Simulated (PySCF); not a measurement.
# B3AsH7N3

The system: B3AsH7N3, a molecule; neutral, singlet. The structure, one conformer, was relaxed in the gas phase by PBE0-D3(BJ)/def2-SVP. No frequency run checks that it is a minimum.

SMILES: [AsH2]B1NBNBN1

Coordinates in Å:
```
N1     -0.643   -1.012   -0.360
B2     -1.000   -1.140    1.017
N3     -0.594   -0.100    1.903
B4      0.145    1.036    1.461
N5      0.473    1.110    0.073
B6      0.097    0.101   -0.865
As7     0.465    0.322   -2.874
H8     -0.921   -1.748   -0.995
H9     -1.622   -2.099    1.412
H10    -0.838   -0.172    2.881
H11     0.484    1.907    2.228
H12     1.000    1.911   -0.249
H13     0.855   -1.135   -3.097
H14     1.912    0.765   -2.691
```

Shieldings: GIAO PBE0/pcSseg-1. Shifts are against computed references at the same level: H TMS (σ 31.27 ppm). Core levels by delta-SCF with SCAN, pcX-2 on the ionised atom and pcseg-1 elsewhere, spin-free X2C; from the vacuum level, for chosen atoms.

Question: Give the NMR and core-level values of the distinct atoms.

Answer: 
```json
{"atoms": "N1 N5", "bonded to": "2 B + 1 H", "σ (ppm)": "112.8", "δ (ppm)": "-", "core level (eV)": "1s 404.67"}
{"atoms": "B2 B4", "bonded to": "2 N + 1 H", "σ (ppm)": "73.7", "δ (ppm)": "-", "core level (eV)": "1s 195.83"}
{"atoms": "N3", "bonded to": "2 B + 1 H", "σ (ppm)": "121.0", "δ (ppm)": "-", "core level (eV)": "1s 404.69"}
{"atoms": "B6", "bonded to": "1 As + 2 N", "σ (ppm)": "63.4", "δ (ppm)": "-", "core level (eV)": "1s 195.85"}
{"atoms": "As7", "bonded to": "1 B + 2 H", "σ (ppm)": "1877.2", "δ (ppm)": "-", "core level (eV)": "-"}
{"atoms": "H8 H12", "bonded to": "1 N", "σ (ppm)": "25.63", "δ (ppm)": "5.64", "core level (eV)": "-"}
{"atoms": "H9 H11", "bonded to": "1 B", "σ (ppm)": "26.57", "δ (ppm)": "4.70", "core level (eV)": "-"}
{"atoms": "H10", "bonded to": "1 N", "σ (ppm)": "25.62", "δ (ppm)": "5.65", "core level (eV)": "-"}
{"atoms": "H13 H14", "bonded to": "1 As", "σ (ppm)": "29.12", "δ (ppm)": "2.15", "core level (eV)": "-"}
```

Values are those of this one static structure; atoms that internal rotation interchanges would show their mean in an NMR spectrum.

The core-hole states of B2, B6 are spin-contaminated (⟨S²⟩ 0.81, 0.80 against 0.75 for a pure doublet), so those values and differences from them are less sure.

Question: By CAM-B3LYP/def2-SVPD (TDDFT singlets, Tamm-Dancoff triplets, ionisation by delta-SCF), where does absorption start, and what does vertical ionisation take?

Answer: The lowest singlet lies at 5.94 eV (f 0.044), the strongest of the first 6 at 7.26 eV (f 0.300), the lowest triplet at 5.25 eV; vertical ionisation takes 9.22 eV.

Shieldings and excitations lack spin-orbit coupling, which matters at and next to atoms heavier than Zn.
